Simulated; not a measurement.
Isomers of C₄H₁₆CrF₂N₄⁺ (quartet), relaxed with PBE-D4/def2-SVP; total energies from the program at RPA@PBE/def2-TZVP.

```json
{"isomer": "A", "description": "cis-[CrF2(en)2]+ (C₄H₁₆CrF₂N₄⁺)", "energy (Eh)": "-1624.66954"}
{"isomer": "B", "description": "trans-[CrF2(en)2]+ (C4H16CrF2N4⁺)", "energy (Eh)": "-1624.68403"}
```

Correlated methods freeze 15 core orbitals; core or outer-core shells of Cr are correlated, in sets that lack core-valence functions.

Work out the relative energies (1 Eh = 2625.5 kJ/mol) and the Boltzmann populations at 1200 K from electronic energies alone (R = 8.314 J/mol/K).

ΔE: A 38.0, B 0.0 kJ/mol. RT = 9.98 kJ/mol. Factors exp(−ΔE/RT): A 0.0222, B 1; sum 1.022. Populations: A 2.2 %, B 97.8 %. Zero-point energy, vibrational entropy and symmetry numbers are left out and can shift these; an error of 4 kJ/mol changes a ratio by a factor of 1.5. Over the other density-functional and correlated levels in def2 sets, the gap between B and A ranges from 29 to 44 kJ/mol.

Of two timed runs behind this (inputs of 27 atoms), the shorter needed 6.5 s of wall time and the longer 7.5 s, on one NVIDIA H100 GPU, with 2 threads of AMD EPYC 7R13. The hosts and some GPUs were shared, so the times are rough. The program was a development build.
